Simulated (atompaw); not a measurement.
Logarithmic derivatives: Fe, PAW (atompaw)

- Element: Fe (Z = 26)
- Generator: atompaw 4.2.0.5
- Type: PAW
- Functional: PBE
- Relativity: scalar-relativistic
- Frozen core: [Ne] 3s2
- Valence charge: 14
- Reference configuration: 3p6 3d6 4s1.75 4p0.25
- Partial waves: 4s (bound): rc 2.90 bohr; 4s channel at 1 Ry: rc 2.90 bohr; 3p (bound): rc 1.35 bohr; 4p (bound): rc 1.65 bohr; 3d (bound): rc 1.50 bohr; 3d channel at 0.7 Ry: rc 1.50 bohr
- Local potential: troulliermartins scheme with l = 3 at 0.5 Ry, radius 2.05 bohr
- Core correction: smooth core density matched at 2.10 bohr
- Augmentation charge: gaussian compensation charge, radius 2.75 bohr; PAW radius 2.90 bohr; waves and projectors: custom rrkj vanderbiltortho

The phase is arctan(r·u′/u) with u = r·R(r), unwrapped; energies in Ry, scanned from -6 to 5 Ry. A pole is an energy at which the radial function vanishes at the test radius. The pseudo phase is shifted by a multiple of π to meet the all-electron one at the reference energy, and phase errors are pseudo minus all-electron; the curves can meet again beyond the range given. Levels narrower than the energy grid can be missing from the lists of poles.

```
channel  radius (bohr)  reference energy (Ry)  poles, all-electron  poles, pseudo  unbroken range about the reference energy with phases within 0.05 rad  phase error 1 Ry above the reference energy (rad)
      s           2.92                  -0.41                 0.73           0.73                                                              below 2.8                                             -0.001
      p           2.92                  -0.11          -4.46, 1.58    -4.46, 1.58                                                              below 3.8                                             +0.000
      d           2.92                  -0.58          -0.52, 3.10    -0.52, 3.11                                                        the whole range                                             +0.000
```

Phases in the d channel:

```
E (Ry)  all-electron  pseudo
 -6.00         1.433   1.433
 -5.76         1.430   1.430
 -5.52         1.427   1.427
 -5.28         1.423   1.423
 -5.04         1.420   1.420
 -4.80         1.417   1.417
 -4.56         1.413   1.413
 -4.32         1.408   1.408
 -4.08         1.404   1.404
 -3.84         1.399   1.399
 -3.60         1.393   1.393
 -3.36         1.387   1.387
 -3.12         1.381   1.381
 -2.88         1.373   1.373
 -2.64         1.364   1.364
 -2.40         1.354   1.354
 -2.16         1.343   1.343
 -1.92         1.329   1.329
 -1.68         1.312   1.312
 -1.44         1.289   1.289
 -1.20         1.255   1.255
 -0.96         1.193   1.193
 -0.72         0.913   0.913
 -0.48        -1.652  -1.652
 -0.24        -1.837  -1.837
  0.00        -1.923  -1.923
  0.24        -2.013  -2.013
  0.48        -2.138  -2.138
  0.72        -2.349  -2.349
  0.96        -2.753  -2.753
  1.20        -3.413  -3.412
  1.44        -3.971  -3.971
  1.68        -4.269  -4.269
  1.92        -4.429  -4.429
  2.16        -4.527  -4.527
  2.40        -4.593  -4.593
  2.64        -4.643  -4.642
  2.88        -4.682  -4.681
  3.12        -4.715  -4.714
  3.36        -4.745  -4.744
  3.60        -4.774  -4.773
  3.84        -4.803  -4.801
  4.08        -4.835  -4.832
  4.32        -4.871  -4.867
  4.56        -4.917  -4.910
  4.80        -4.978  -4.968
```

The atompaw run behind this took 5 s (wall time) on one thread (processor not recorded).
